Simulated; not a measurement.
The cluster CoC4. Charge 0, multiplicity 6. Geometry r2SCAN-D4/def2-SVP; atoms count from 1.

| atom | x (Å) | y (Å) | z (Å) |
| --- | --- | --- | --- |
| Co1 | -0.607 | -0.604 | 0.897 |
| C2 | 0.462 | -1.512 | -0.537 |
| C3 | 0.151 | 0.950 | -0.283 |
| C4 | 0.575 | -0.228 | -0.790 |
| C5 | -0.581 | 1.394 | 0.713 |

At PBE0-D4/def2-TZVP a quartet of charge 0 lies 1.68 eV below the sextet, each at its own geometry. Another isomer (doublet) lies 0.17 eV lower at PBE0-D4/def2-TZVP.

Problem. Estimate the Mulliken populations from the PBE0/def2-TZVP orbitals of the program.

Solution. 
| atom | charge (e) | spin (α − β) | d electrons |
| --- | --- | --- | --- |
| Co1 | 0.47 | 3.39 | 7.23 |
| C2 | -0.31 | 0.61 | – |
| C3 | 0.08 | 0.20 | – |
| C4 | 0.08 | 0.20 | – |
| C5 | -0.31 | 0.61 | – |
Mulliken values depend strongly on the basis.

Problem. Where does the spin sit?

Solution. Summed by element: Co 3.39, C 1.61, of 5 unpaired in all. Largest on single atoms: Co1 3.39, C5 0.61, C2 0.61.

Problem. And the Mayer bond orders between heavy atoms (over 0.3)?

Solution. Co1–C2 0.93 (2.01 Å); Co1–C3 0.37 (2.09 Å); Co1–C4 0.37 (2.09 Å); Co1–C5 0.93 (2.01 Å); C2–C4 1.86 (1.31 Å); C3–C4 1.38 (1.35 Å); C3–C5 1.86 (1.31 Å).
